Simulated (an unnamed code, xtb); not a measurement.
System: BI2, net charge 0, doublet state. It need not be the lowest isomer of its formula. SMILES: I[B]I

Atoms: B1, I2, I3. Bonds: B1-I2, B1-I3.

Optimised bond lengths (Å) and angles (degrees) at several levels: GFN-FF with xtb; GFN1-xTB with xtb; GFN2-xTB with xtb; B3LYP-D3(BJ)/def2-TZVP with the unnamed code.

```csv
coordinate,GFN-FF,GFN1-xTB,GFN2-xTB,B3LYP-D3(BJ)/def2-TZVP
B1-I2,2.191,2.135,2.080,?
I2-B1-I3,180.0,128.8,127.3,?
```

Problem. What belongs in the gaps?

Solution. 
- B1-I2, B3LYP-D3(BJ)/def2-TZVP: 2.102
- I2-B1-I3, B3LYP-D3(BJ)/def2-TZVP: 128.5
